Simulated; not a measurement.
Total energies of NiCl2(CO)2 (NiC₂Cl₂O₂) from the program at r2SCAN-D4/def2-TZVP, gas phase (1 Eh = 27.2114 eV = 2625.5 kJ/mol). The reference geometry is relaxed at B3LYP-D4/def2-SVP.

```xyz
7

Ni    0.4744    0.3545    0.2090
Cl   -0.3005    2.3090    0.8111
Cl    2.3474   -0.7679    0.1013
C    -0.5177   -1.0237    1.2087
O    -0.9438   -1.8163    1.8873
C    -0.3321    0.3822   -1.5888
O    -0.7277    0.5623   -2.6287
```

```csv
state,geometry,energy (Eh)
charge 0 triplet,reference,-2655.44221
charge 1 quartet,reference,-2655.08724
charge 0 singlet,relaxed at B3LYP-D4/def2-SVP,-2655.45825
```

Other spin states of the ions weren't run at this level and may lie lower.

Work out the vertical ionisation energy to the quartet.

E(charge 1 quartet) − E(charge 0 triplet) = -2655.08724 − (-2655.44221) = 0.35497 Eh = 9.66 eV. For comparison, −ε of the highest occupied level of the spin that leaves is 6.90 eV at this level, 2.76 eV less.

Which of the charge 0 states is lowest, and how far above it are the others?

The singlet. triplet: -2655.44221 − (-2655.45825) = 0.01604 Eh = 42.1 kJ/mol.

Cost: 3 timed runs behind this (r2SCAN-D4/def2-TZVP single point; inputs of 7 atoms) took 7 to 31 s of wall time each, on 4 threads of Arm Neoverse V1. Launch command: `dft run in.yaml --threads 4 --pin off --events-out ev --progress --plain --max-ram 8704MiB`. The hosts were shared, and the program was a development build.
